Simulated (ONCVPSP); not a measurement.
## How hard is this Ga (Z = 31) ONCV potential?

```
Element                 : gallium (Ga)
Generator               : ONCVPSP 4.0.1
Type                    : optimised norm-conserving Vanderbilt (ONCV)
Functional              : PW91
Relativity              : scalar-relativistic
Frozen core             : [Ar] 3d10
Valence charge          : 3
Reference configuration : 4s2 4p1
Partial waves           : 4s: rc 1.75 bohr, ncon 4, nbas 8, qcut 3.6 1/bohr, 2 projectors, debl 1.7 Ha; 4p: rc 2.40 bohr, ncon 4, nbas 9, qcut 2.8 1/bohr, 1 projector; d scattering state at 0.11 Ha: rc 2.35 bohr, ncon 3, nbas 8, qcut 4.4 1/bohr, 3 projectors, debl 1.9 Ha
Local potential         : polynomial inside 1.25 bohr (lpopt 2, dvloc0 4 Ha)
Core correction         : none
```

Problem. For each optimised wave give the share of its norm inside rc, the residual kinetic energy above qcut (Ha) and the cutoffs (Ha) for errors of 10, 1, 0.1 and 0.01 mHa per electron.

Solution.

| wave | norm inside rc | residual KE | 10 mHa | 1 mHa | 0.1 mHa | 0.01 mHa |
| --- | --- | --- | --- | --- | --- | --- |
| 4s | 0.282 | 1.9e-03 | 4.6 | 7.8 | 43.3 | 55.6 |
| s projector 2 | 0.102 | 4.3e-03 | 5.6 | 12.7 | 58.8 | 78.0 |
| 4p | 0.286 | 2.0e-04 | 1.3 | 2.2 | 8.8 | 42.5 |
| d projector 1 | 0.024 | 3.6e-05 | 0.9 | 5.0 | 8.4 | 33.1 |
| d projector 2 | 0.185 | 5.8e-02 | 42.7 | 76.5 | not reached | not reached |
| d projector 3 | 0.151 | 2.7e-01 | 69.6 | 111.6 | not reached | not reached |

The occupied waves need 7.8 Ha and 43 Ha for 1 and 0.1 mHa. The cutoffs count occupied waves only; projector 3 of the d channel, the hardest unoccupied one, needs 112 Ha at the loose tolerance. Note: no bound ghost flagged; GHOST(+) flagged for d at 53.9 eV.

The ONCVPSP run behind this took 3 s (wall time) on one thread (processor not recorded).
